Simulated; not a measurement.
Consider the formal exchange of groups at a B–C bond: `CBC(F)S` + `S[CH2][SbH2]` → `CB[CH2][SbH2]` + `FC(S)S`.

Program: an electronic-structure code. Geometries: PBE0-D4/def2-TZVP. ΔE: electronic, gas phase. CCSD(T)/CBS adds triple-zeta CCSD(T) − MP2 to the extrapolated MP2 energy (def2 sets, frozen cores). DFT in def2-TZVPP. def2 core potentials past Kr. For Sb outer-core shells are correlated without core-valence functions, which leaves a few kJ/mol of doubt a bond. Each species was taken in one conformer, which may not be the lowest. Close contacts that the SMILES don't draw, and that count in the energies: S···B 2.17 Å in `CBC(F)S`.

```csv
species,PBE0 energy (Eh)
`CBC(F)S`,-602.42429
`S[CH2][SbH2]`,-679.37655
`CB[CH2][SbH2]`,-346.02124
`FC(S)S`,-935.78694
```

Task: Work out ΔE.

Result: ΔE = (-346.02124) + (-935.78694) − (-602.42429) − (-679.37655) = -0.00734 Eh = -19.3 kJ/mol. CCSD(T)/CBS gives -27.6 kJ/mol.

Largest T1 diagnostic among the species: 0.013.

In def2-TZVPP, CCSD(T) changes the Hartree–Fock value by +9.9 kJ/mol (the triples alone add +1.8 kJ/mol) and MP2 changes it by +10.7 kJ/mol.

Wall times of runs on species here (7 to 12 atoms): PBE0-D4/def2-TZVPP single point (4 runs), 2.3 to 3.4 s each on 2 to 4 threads; PBE0-D4/def2-TZVP vibrational analysis (2 runs), 1.7 to 2.1 min each on 2 threads. They ran on various Arm Neoverse and Intel Xeon processors. The hosts were shared, and the program was a development build.
